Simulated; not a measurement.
`[F][SnH]([F])[O][SiH3]` → `[F][Sn][F]` + silanol at 500 K and 1 bar (stannylene formation by 1,1-elimination).

Computed with an electronic-structure code on PBE0-D4/def2-TZVP structures; ΔE is electronic, products minus reactants. CCSD(T)/CBS is the MP2 limit (def2-TZVPP, def2-QZVPP) plus CCSD(T) − MP2 in def2-TZVPP, frozen cores. Elements past krypton have def2 core potentials. For Sn outer-core shells are correlated without core-valence functions, which leaves a few kJ/mol of doubt a bond. Each species was taken in one conformer, which may not be the lowest.

| species | CCSD(T)/CBS energy (Eh) | H − E (kJ/mol) | S (J/(mol·K)) |
| --- | --- | --- | --- |
| `[F][SnH]([F])[O][SiH3]` | -780.38706 | 157.0 | 472.6 |
| `[F][Sn][F]` | -413.70076 | 31.2 | 309.0 |
| `O[SiH3]` | -366.69042 | 127.4 | 292.9 |

H − E and S are ideal-gas, rigid-rotor, harmonic terms from PBE0-D4/def2-TZVP, for one conformer and one mirror image of each species. 1 Eh = 2625.50 kJ/mol, R = 8.31446 J/(mol·K).

Problem. By hand: ΔE, ΔH, ΔS and ΔG.

Solution. ΔE = (-413.70076) + (-366.69042) − (-780.38706) = -0.00412 Eh = -10.8 kJ/mol. Δ(H − E) = 31.2 + 127.4 − 157.0 = 1.6, so ΔH = -9.2 kJ/mol. ΔS = 309.0 + 292.9 − 472.6 = 129.3 J/(mol·K). ΔG = -9.2 − 500 × (129.3)/1000 = -73.9 kJ/mol.

Problem. By hand: the equilibrium constant, and the temperature at which ΔG would vanish if ΔH and ΔS stayed fixed.

Solution. log₁₀ K = −ΔG/(RT ln 10) = 7.7. ΔH and −TΔS have one sign here, so there is no such temperature.

The number of gas molecules changes by +1, which sets the sign of ΔS. A doubt of 5 kJ/mol in ΔE shifts log₁₀ K by 0.5 here. Other conformers and mirror images would add mixing entropy, several J/(mol·K) or more a flexible species. Modes under 60 cm⁻¹, often nearly free rotors, make the harmonic entropy too high. These are equilibria of isolated gas molecules and say nothing of rates. Largest T1 diagnostic: 0.017 (customary marks: 0.02 for closed shells, 0.045 for open ones).

Wall times of runs on species here (3 to 9 atoms): PBE0-D4/def2-TZVPP single point (3 runs), 0.65 to 1.6 s each on 2 to 4 threads; CCSD(T)/def2-TZVPP single point (3 runs), 2.9 to 90 s each on 2 to 4 threads; PBE0-D4/def2-TZVP relaxation (3 runs), 3.4 to 48 s each on 2 to 4 threads; MP2/def2-QZVPP single point (2 runs), 4.3 to 10 s each on 2 to 4 threads; CCSD(T)/def2-QZVPP single point, 22 s on 4 threads; PBE0-D4/def2-TZVP vibrational analysis (3 runs), 8 to 71 s each on 2 to 4 threads. The processor was Arm Neoverse V1 (where recorded). Some hosts were shared, so the times are rough. The program was a development build.
